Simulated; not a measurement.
Computed with an electronic-structure code on PBE0-D4/def2-TZVP structures; ΔE is electronic, products minus reactants. CCSD(T)/CBS is the MP2 limit (def2-TZVPP, def2-QZVPP) plus CCSD(T) − MP2 in def2-TZVPP, frozen cores. DFT in def2-TZVPP. For Br outer-core shells are correlated without core-valence functions, which leaves a few kJ/mol of doubt a bond. Scalar relativity is left out up to krypton. One conformer a species, not always the lowest.

Consider the redistribution: `SB(Cl)Br` + `C[SiH](S)Cl` → `SB(S)Cl` + `C[SiH](Cl)Br`.

```tsv
level	ΔE (kJ/mol)
PBE-QIDH	-33.9
HF/def2-TZVPP	-38.7
HF/CBS(def2)	-38.7
MP2/CBS(def2)	-33.4
```

Q: What does CCSD(T)/CBS give? (An estimate is asked.)

A: the program gave: -33.2 kJ/mol. The listed levels differ from it by -0.7, -5.5, -5.5, -0.2 kJ/mol.

Largest T1 diagnostic among the species: 0.013.

In def2-TZVPP, CCSD(T) changes the Hartree–Fock value by +7.4 kJ/mol (the triples alone add +1.0 kJ/mol) and MP2 changes it by +7.2 kJ/mol. Leaving LDA and LC-ωPBE aside and taking each functional with its dispersion term where it has one, the values, not all of them listed here, spread over 5.1 kJ/mol, from BHLYP-D4 to revPBE-D4.

CCSD(T)/CBS has its own doubt, a few kJ/mol and more with outer-core shells, so smaller differences from it don't rank the levels.

Wall times of runs on species here (5 to 9 atoms): LC-wPBE/def2-TZVPP single point, 1.6 s on 4 threads; PBE0-D4/def2-TZVP vibrational analysis (4 runs), 47 s to 2.1 min each on 2 to 4 threads. They ran on Arm Neoverse V1 or Intel Xeon Platinum 8488C (where recorded). Some hosts were shared, and the program was a development build.
